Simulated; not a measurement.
The nobelium ion No+, 101 electrons, occupied as [Rn] 5f14 6d1 (not the ground configuration).

Method: scalar-relativistic Kohn-Sham, r2SCAN, spin-polarised, spherical densities, finite nucleus; open shells are filled with parallel spins first (spin-orbit coupling, left out, can overturn this in heavy ions); meta-GGA in the generalised Kohn-Sham scheme; Fermi nuclear charge, rms radius 5.9 fm (estimated from 0.836 A^(1/3) + 0.57 fm); computed with a radial shooting solver on a logarithmic mesh with Libxc functionals.

Energy parts (eV):
total: -994459.55
kinetic: 1229030.80
electron-nucleus: -2572277.47
Hartree: 364339.78
exchange-correlation: -15552.66

Orbitals (lengths in bohr, moments of r in powers of bohr):
| orbital | occ. | eigenvalue (eV) | <r^4> | <1/r> |
|---|---|---|---|---|
| 1s up | 1 | -150101.5 | 1.106e-07 | 149.8 |
| 1s down | 1 | -150101.5 | 1.106e-07 | 149.8 |
| 2s up | 1 | -29289.10 | 0.00001432 | 35.42 |
| 2s down | 1 | -29289.08 | 0.00001432 | 35.42 |
| 2p up | 3 | -23312.96 | 0.00001474 | 27.63 |
| 2p down | 3 | -23312.95 | 0.00001474 | 27.63 |
| 3s up | 1 | -7648.717 | 0.0005031 | 12.90 |
| 3s down | 1 | -7648.728 | 0.0005031 | 12.90 |
| 3p up | 3 | -6023.310 | 0.0006589 | 10.76 |
| 3p down | 3 | -6023.321 | 0.0006589 | 10.76 |
| 3d up | 5 | -4830.526 | 0.0005190 | 9.830 |
| 3d down | 5 | -4830.528 | 0.0005190 | 9.830 |
| 4s up | 1 | -2071.054 | 0.009654 | 5.650 |
| 4s down | 1 | -2071.052 | 0.009654 | 5.650 |
| 4p up | 3 | -1541.268 | 0.01424 | 4.821 |
| 4p down | 3 | -1541.268 | 0.01424 | 4.821 |
| 4d up | 5 | -1084.345 | 0.01749 | 4.341 |
| 4d down | 5 | -1084.343 | 0.01749 | 4.341 |
| 4f up | 7 | -628.9606 | 0.01742 | 3.995 |
| 4f down | 7 | -628.9627 | 0.01742 | 3.995 |
| 5s up | 1 | -483.5376 | 0.1564 | 2.611 |
| 5s down | 1 | -483.5396 | 0.1564 | 2.611 |
| 5p up | 3 | -313.8381 | 0.2681 | 2.209 |
| 5p down | 3 | -313.8530 | 0.2681 | 2.209 |
| 5d up | 5 | -155.6687 | 0.5121 | 1.861 |
| 5d down | 5 | -155.6941 | 0.5119 | 1.861 |
| 5f up | 7 | -12.1679 | 4.793 | 1.280 |
| 5f down | 7 | -12.0886 | 4.413 | 1.287 |
| 6s up | 1 | -71.2740 | 3.954 | 1.099 |
| 6s down | 1 | -71.1931 | 3.913 | 1.101 |
| 6p up | 3 | -32.8980 | 11.85 | 0.8255 |
| 6p down | 3 | -32.5670 | 11.46 | 0.8307 |
| 6d up | 1 | -5.6199 | 296.5 | 0.4104 |
| 6d down | 0 | -4.6449 | 288.4 | 0.4223 |

The highest occupied level is 6d up at -5.620 eV. The spin density at the nucleus is -16.81 e/bohr^3 (1s 0.10, 2s -0.76, 3s 0.69, 4s 0.09, 5s 1.28, 6s -18.21). Spin moment in Bohr magnetons: 1. Summed over all electrons, <r^2> = 64.06 bohr^2, which gives a Langevin (diamagnetic) susceptibility term of -50.7 x 10^-6 cm^3/mol. The electron density at the nucleus is 1.636e+07 e/bohr^3 (large components only).

The calculation behind this took 0.34 s of wall time on one thread (processor not recorded).
